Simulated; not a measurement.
Consider the ligand exchange at the In–Se bond: `[F][In]([Cl])[SeH]` + `O=C/C=C\O` → `[F][In-]1([Cl])[O]C=CC=[O+]1` + H₂Se.

Program: an electronic-structure code. Geometries: PBE0-D4/def2-TZVP. ΔE: electronic, gas phase. CBS: MP2 limit from def2 TZ/QZ plus the TZ coupled-cluster correction, frozen cores. Functionals use def2-TZVPP. B3LYP here is the variant with VWN-RPA as its local correlation; programs differ in this. Elements past krypton have def2 core potentials. For In, Se outer-core shells are correlated without core-valence functions, which leaves a few kJ/mol of doubt a bond. Scalar relativity is left out up to krypton. One conformer a species, not always the lowest.

Q: Is it downhill or uphill in electronic energy at CCSD(T)/CBS, and by how much? (An estimate is asked.)

A: the program gave: Downhill: ΔE = -0.26 eV.

Q: What do these levels give: PBE-QIDH, PBE, B3LYP, r2SCAN0, SCS-MP2/def2-TZVPP, CCSD/CBS(def2)? (Estimate.)

A: the program gave: PBE-QIDH -0.15, PBE 0.10, B3LYP -0.05, r2SCAN0 -0.14, SCS-MP2/def2-TZVPP -0.24, CCSD/CBS(def2) -0.28 eV.

Largest T1 diagnostic among the species: 0.018.

At CCSD(T), def2-SVP lies −0.13 eV from the extrapolated value and def2-TZVPP +0.01 eV. Leaving LDA and LC-ωPBE aside and taking each functional with its dispersion term where it has one, the values, not all of them listed here, spread over 0.32 eV, from B97M-V to PBE-D4. In def2-TZVPP, CCSD(T) changes the Hartree–Fock value by +0.18 eV (the triples alone add +0.02 eV) and MP2 changes it by +0.25 eV.

Wall-clock times of runs on species here (3 to 11 atoms): PBE-D4/def2-TZVPP single point (4 runs), 0.8 to 9.5 s each on 2 to 4 threads, plus one NVIDIA H100 GPU for one of the runs; PBE0-D4/def2-TZVP vibrational analysis (4 runs), 4.5 s to 2.3 min each on 2 to 4 threads, plus one NVIDIA H100 GPU for one of the runs. The processor was AMD EPYC 7R13 (where recorded). Some hosts and some GPUs were shared, so the times are rough. The program was a development build.
